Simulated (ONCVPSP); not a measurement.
Before and after: ONCV potential for thorium (Th)

| Item | Value |
| --- | --- |
| Element | Th |
| Generator | ONCVPSP 4.0.1 |
| Type | optimised norm-conserving Vanderbilt (ONCV) |
| Functional | LDA (Perdew-Wang 92) |
| Relativity | scalar-relativistic |
| Frozen core | [Xe] 4f14 5d10 |
| Valence charge | 12 |
| Reference configuration | 6s2 6p6 6d2 7s2 |
| Partial waves | 6s+7s: rc 2.60 bohr, ncon 4, nbas 8, qcut 4.2 1/bohr, 3 projectors, debl 1.3 Ha; 6p: rc 2.05 bohr, ncon 4, nbas 7, qcut 4.5 1/bohr, 2 projectors, debl 3.7 Ha; 6d: rc 4.00 bohr, ncon 5, nbas 10, qcut 4 1/bohr, 1 projector; f scattering state at 0.14 Ha: rc 4.25 bohr, ncon 3, nbas 7, qcut 3 1/bohr, 2 projectors, debl 2.5 Ha |
| Local potential | polynomial inside 1.85 bohr (lpopt 5, dvloc0 4 Ha) |
| Core correction | Teter function, fcfact 5, rcfact 1.45 |

In the f channel the program set the typed energies aside and used -0.147, 2.353 Ha.

Change: core correction none.

Cutoffs: the cutoffs (Ha) at which the residual kinetic energy of the hardest occupied pseudo-wave falls to 1 and 0.1 mHa per electron; they do not see the model core or the augmentation charge, which bear on the density cutoff. Errors are all-electron minus pseudo energies relative to the spin-unpolarised reference configuration.

Predict the effect on cutoff, ghosts and configuration errors.

The potential gets neither clearly harder nor softer (14 Ha and 32 Ha → 14 Ha and 32 Ha); of the 4 tests that both files solve, the error grows in 1 and shrinks in 3 by more than 15 % and 0.3 meV (median size 8.5 → 3.9 meV); neither file shows a bound ghost.

| quantity | base | changed |
| --- | --- | --- |
| cutoff, loose | 14 Ha | 14 Ha |
| cutoff, tight | 32 Ha | 32 Ha |
| bound ghosts | none | none |
| GHOST(+) flags under 300 eV | s at 70.2 eV | s at 70.2 eV |
| error for 6s2 6p6 6d2 7s1, meV [ΔE 7.09 eV] | -4.4 | -3.3 |
| error for 6s2 6p6 6d2 7s0, meV [ΔE 19.56 eV] | -18 | -12 |
| error for 6s2 6p6 6d1 7s0, meV [ΔE 38.59 eV] | -13 | -3.9 |
| error for 6s2 6p6 6d1 7s2 7p1, meV [ΔE 2.31 eV] | +0.8 | +3.9 |
| s: phases at 2.64 bohr within 0.05 rad from the reference energy up to (Ha; the scan ends near 5) | 2.6 | 2.6 |
| p: phases at 2.08 bohr within 0.05 rad from the reference energy up to (Ha; the scan ends near 5) | to the end of the scan | to the end of the scan |
| d: phases at 4.06 bohr within 0.05 rad from the reference energy up to (Ha; the scan ends near 5) | 0.4 | 0.4 |
| f: phases at 4.31 bohr within 0.05 rad from the reference energy up to (Ha; the scan ends near 5) | -0.1 | -0.1 |

Run times: of two timed runs behind this, the shorter took 4.8 s of wall time and the longer 5 s, on one thread (processor not recorded).
